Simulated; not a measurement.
`c1c[se]c(-c2ccc(-c3ccc(-c4ccc(-c5ccc[se]5)[se]4)[se]3)[se]2)c1`, relaxed as a singlet with RKS PBE-D4/def2-SVP, starting from the GFN2-xTB geometry. Force threshold 0.03 eV/Å.

Single mean-field runs in def2-SVP are fitted with def2-universal-jkfit.

Start:

```xyz
37

C     0.278    1.216    8.890
C     1.065    2.319    8.761
Se    1.452    2.702    6.990
C     0.417    1.196    6.543
C     0.209    0.778    5.194
C    -0.534   -0.304    4.777
C    -0.585   -0.505    3.395
C     0.111    0.401    2.627
C     0.208    0.404    1.211
C     0.892    1.288    0.409
C     0.813    1.047   -0.967
C     0.061   -0.043   -1.340
C    -0.196   -0.524   -2.649
C    -0.955   -1.622   -2.983
C    -1.060   -1.896   -4.350
C    -0.392   -1.034   -5.186
C    -0.336   -1.086   -6.608
C     0.332   -0.228   -7.445
C     0.218   -0.511   -8.820
C    -0.539   -1.600   -9.118
Se   -1.224   -2.422   -7.604
Se    0.495    0.306   -4.195
Se   -0.658   -0.911    0.173
Se    0.951    1.685    3.722
C    -0.079    0.597    7.677
H    -0.050    0.841    9.845
H     1.444    2.930    9.559
H    -1.042   -0.953    5.470
H    -1.134   -1.319    2.940
H     1.449    2.111    0.835
H     1.304    1.666   -1.704
H    -1.434   -2.224   -2.222
H    -1.626   -2.729   -4.741
H     0.901    0.604   -7.057
H     0.695    0.090   -9.575
H    -0.752   -1.989  -10.097
H    -0.698   -0.283    7.643
```

(1) Estimate the energy that the relaxation releases and the steps that it takes.

(2) Does the start keep its bonding and symmetry?

(3) Predict the relaxed structure.

Results:

(1) 7.5 kcal/mol, in 8 steps; 26 s on 2 threads of AMD EPYC 7R13 on a shared host and a share (18 GiB) of an NVIDIA H100 80GB HBM3. The force fell under the threshold at step 4, but the optimiser went on and released 0.003 eV more. No frequencies were taken in this run, so the end may be a saddle point.

(2) By distances, no bond broke or formed. The bond that changes most is C25–H37, from 1.08 to 1.10 Å (atoms count from 1). Point group Cs at the start, Cs at the end, both within 0.05 Å.

(3) 
```xyz
37

C     0.364    1.346    9.004
C     1.160    2.456    8.807
Se    1.484    2.750    6.990
C     0.428    1.219    6.622
C     0.184    0.750    5.280
C    -0.576   -0.352    4.885
C    -0.650   -0.587    3.493
C     0.043    0.308    2.677
C     0.154    0.331    1.248
C     0.845    1.227    0.431
C     0.767    0.988   -0.960
C     0.009   -0.116   -1.353
C    -0.257   -0.611   -2.672
C    -1.016   -1.716   -3.058
C    -1.098   -1.959   -4.449
C    -0.411   -1.068   -5.271
C    -0.307   -1.054   -6.706
C     0.382   -0.166   -7.529
C     0.292   -0.421   -8.928
C    -0.470   -1.518   -9.273
Se   -1.178   -2.368   -7.766
Se    0.454    0.248   -4.210
Se   -0.708   -0.981    0.179
Se    0.903    1.614    3.755
C    -0.037    0.670    7.816
H     0.063    1.012   10.008
H     1.584    3.127    9.564
H    -1.084   -0.995    5.617
H    -1.221   -1.427    3.069
H     1.416    2.069    0.852
H     1.273    1.631   -1.696
H    -1.520   -2.356   -2.318
H    -1.670   -2.803   -4.865
H     0.957    0.676   -7.116
H     0.791    0.208   -9.680
H    -0.680   -1.904  -10.278
H    -0.670   -0.228    7.833
```
Bond lengths: 19 × C–C 1.38 to 1.44 Å; 10 × C–Se 1.87 to 1.90 Å; 12 × C–H 1.10 Å.
